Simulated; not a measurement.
The structure below was handed to an optimiser as a first guess. SiF3(CH3), start shape: seesaw, trans F/F.

```xyz
8

Si     0.3360    -0.9604     0.0000
F      0.3360    -0.9604     1.7473
F      0.3360    -0.9604    -1.7473
F      2.0834    -0.9604     0.0000
C     -0.6364     0.7240     0.0000
H     -0.8184     1.0391    -1.0275
H     -1.5890     0.5942     0.5137
H     -0.0477     1.4840     0.5137
```
Charge 0, spin multiplicity 1.

**Question.** Does this structure survive relaxation with PBE/def2-TZVP, restricted, and what comes out?

**Answer.** After 12 energy evaluations the energy has fallen by 76.3 kcal/mol and the intended bonds are there, in a shape that is tetrahedral. The end point (C3v): minimum.

Final distances Si1–F2 1.598 Å, Si1–F3 1.598 Å, Si1–F4 1.598 Å, Si1–C5 1.840 Å; angles at Si1 107, 107, 107, 112, 112, 112°.

Bonds are judged by distance (1.2 times the sum of covalent radii, 1.32 for bridging hydrogen, 1.5 where pieces are held stiffly; atoms across a flat four-ring of two O, N, S or halogen bridges, and doubly bridged s-block atoms, are not joined).
